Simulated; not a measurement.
# Ligand exchange: GaH(CH3)(NH2) + C3H9AlS → GaH(CH3)(SH) + C3H10AlN

Gas-phase species: GaH(CH3)(NH2), singlet; C3H9AlS `C[CH](C)[AlH][SH]`, singlet; GaH(CH3)(SH), singlet; C3H10AlN `C[CH](C)[AlH][NH2]`, singlet. The partners trade NH2 for SH: Ga–NH2 and Al–SH bonds give way to Ga–SH and Al–NH2.

Shapes, held fixed at every level: PBE0-D4/def2-TZVP. Flexible molecules stand in one conformer, not always the lowest. Programs: an electronic-structure code. The zero-point and thermal change to 298 K, harmonic and unscaled (PBE0-D4/def2-TZVP), is +0.2 kJ/mol.

```
                level                    kind  ΔH(298 K) (kJ/mol)  less CCSD(T)/def2-TZVPP
        HF/def2-TZVPP            Hartree–Fock               -32.5                     -7.3
     SPW92/def2-TZVPP                     LDA               -23.7                     +1.5
r2SCAN0-D4/def2-TZVPP           global hybrid               -28.5                     -3.3
   wB97M-V/def2-TZVPP  range-separated hybrid               -28.1                     -2.9
    B2PLYP/def2-TZVPP           double hybrid               -28.5                     -3.3
         MP2/def2-SVP     perturbation theory               -23.9                     +1.3
   CCSD(T)/def2-TZVPP   coupled cluster or CI               -25.2                      0.0
```

The highest level, CCSD(T)/def2-TZVPP, gives ΔH(298 K) = -25.2 kJ/mol; the levels span -32.5 to -23.7. The column of differences is taken from that level and isn't an error. No measured value is set beside it here. Relativity is left out for Ga. Outer-core shells of Ga are correlated, in sets that cover them unevenly.

Cost: 28 timed runs behind this (inputs of 8 to 15 atoms) needed 1.9 s to 15 min of wall time each (median 10 s), on 2 to 4 threads of AMD EPYC 7R13 or Arm Neoverse V1 (where recorded), plus one NVIDIA H100 GPU for 6 of the runs. Some hosts and some GPUs were shared, and the program was a development build.
